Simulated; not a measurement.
Reactions of `C=CB(C)Cl`.

Calculated with an electronic-structure code (gas phase, PBE0-D4/def2-TZVP geometries, no zero-point term in ΔE). CBS: MP2 limit from def2 TZ/QZ plus the TZ coupled-cluster correction, frozen cores. This one scheme is used for every species. Double bonds are as drawn, so ΔE can hold a change between cis and trans. DFT in def2-TZVPP. B3LYP here is the variant with VWN-RPA as its local correlation; programs differ in this. For Br outer-core shells are correlated without core-valence functions, which leaves a few kJ/mol of doubt a bond. Scalar relativity is left out up to krypton. Each species was taken in one conformer, which may not be the lowest.

```tsv
reaction	CCSD(T)/CBS(def2) (kcal/mol)
`C=CB(C)Cl` + HBr → `CB(Cl)Br` + `C=C`	-13.5
`C=CB(C)Cl` → `B/C(C)=C/Cl`	?
`C=CB(C)Cl` + `BCl` → `C=CB(C)BCl` + HCl	28.1
`C=CB(C)Cl` + `BN[SiH2][SiH3]` → `BN(C=C)[SiH2][SiH3]` + `CBCl`	15.5
`C=CB(C)Cl` + H₂S → `C=CB(S)Cl` + CH₄	-18.1
`C=CB(C)Cl` → `C/C=C\BCl`	9.2
`C=CB(C)Cl` + HCl → `C=CB(Cl)Cl` + CH₄	?
`C=CB(C)Cl` + `CC(=O)O` → `CB(Cl)OC(C)=O` + `C=C`	-18.5
```

Problem. Fill in the missing values. (An estimate is asked.)

Solution. The calculation gave: `C=CB(C)Cl` → `B/C(C)=C/Cl`: +44.5 kcal/mol; `C=CB(C)Cl` + HCl → `C=CB(Cl)Cl` + CH₄: -20.1 kcal/mol.

Largest T1 diagnostic: 0.015, for `CC(=O)O`.

Wall times of runs on species here: PBE0-D4/def2-TZVP vibrational analysis (13 runs), 1.5 s to 3.1 min each. They ran on 2 to 4 threads of various AMD EPYC and Arm Neoverse processors (where recorded), plus one NVIDIA H100 GPU for one of the runs. Some shared hosts and GPUs; development build.
